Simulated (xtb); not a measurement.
F$_{3}$Lu (SMILES [F][Lu]([F])[F]), singlet, at a GFN2-xTB geometry (such geometries of metal compounds can be far from the true shape).

Input for xtb:
```
$ xtb mol.xyz --gfn 1 --etemp 1000 --json

# file mol.xyz
4

Lu     0.00000000    -0.00000000     0.00000000
F     -1.59775730    -0.97463938     0.04652633
F      0.01247464     1.74527346    -0.67733296
F      1.58528266    -0.77063408     0.63080664
```

### Question
Estimate the Mulliken partial charges (not the CM5 ones) in atom order that GFN1-xTB (xtb 6.7.1) returns for this input.

### Answer
Lu1 1.36, F2 -0.45, F3 -0.45, F4 -0.45

### Question
Predict the total energy (a free energy at this electronic temperature) from GFN1-xTB.

### Answer
-16.4875 Eh

### Question
What HOMO-LUMO gap does GFN1-xTB give?

### Answer
3.54 eV
